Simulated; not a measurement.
Basis sets compared for Au(NCMe)(OH) (C₂H₄AuNO). Charge 0, multiplicity 1. Geometry PBE0-D4/def2-SVP. The program on 2 threads of Arm Neoverse V1 on a shared host; times are rough, and most runs start from earlier orbitals.

```xyz
9

Au   -1.982   -0.327   -1.009
N    -0.220   -0.039   -0.198
C     0.812    0.134    0.289
C     2.106    0.352    0.898
H     2.838    0.637    0.128
H     2.450   -0.568    1.394
H     2.041    1.158    1.643
O    -3.682   -0.596   -1.903
H    -4.365   -0.750   -1.240
```

In the def2 sets Au takes a core potential; there is no spin–orbit coupling.

Binding counts from free atoms (Au doublet, N quartet, C triplet, H doublet, O triplet) in the same basis, without a counterpoise term.

```tsv
level	functions	energy (Eh)	HOMO (eV)	LUMO (eV)	binding per atom (eV)	wall time
PBE-D4/def2-SVP	108	-343.9782	-4.75	-1.47	4.11	1.6 s
PBE-D4/def2-TZVP (with forces)	188	-344.2330	-4.98	-1.59	4.10	3.4 s
r2SCAN-D4/def2-TZVP	188	-344.3728	-5.16	-1.36	3.96	5.5 s
PBE0-D4/def2-SVP	108	-343.9278	-6.07	-0.58	3.94	1.9 s
PBE0-D4/def2-TZVP (with forces)	188	-344.1807	-6.28	-0.66	3.93	5.5 s
```

Question: Estimate the rows for PBE-D4/def2-TZVPD, r2SCAN-D4/def2-TZVPD, PBE0-D4/def2-TZVPD.

Answer: 
```
               level  functions  energy (Eh)  HOMO (eV)  LUMO (eV)  binding per atom (eV)  wall time
   PBE-D4/def2-TZVPD        230    -344.2369      -5.06      -1.63                   4.10      4.6 s
r2SCAN-D4/def2-TZVPD        230    -344.3762      -5.24      -1.40                   3.96        8 s
  PBE0-D4/def2-TZVPD        230    -344.1843      -6.35      -0.71                   3.94      5.5 s
```
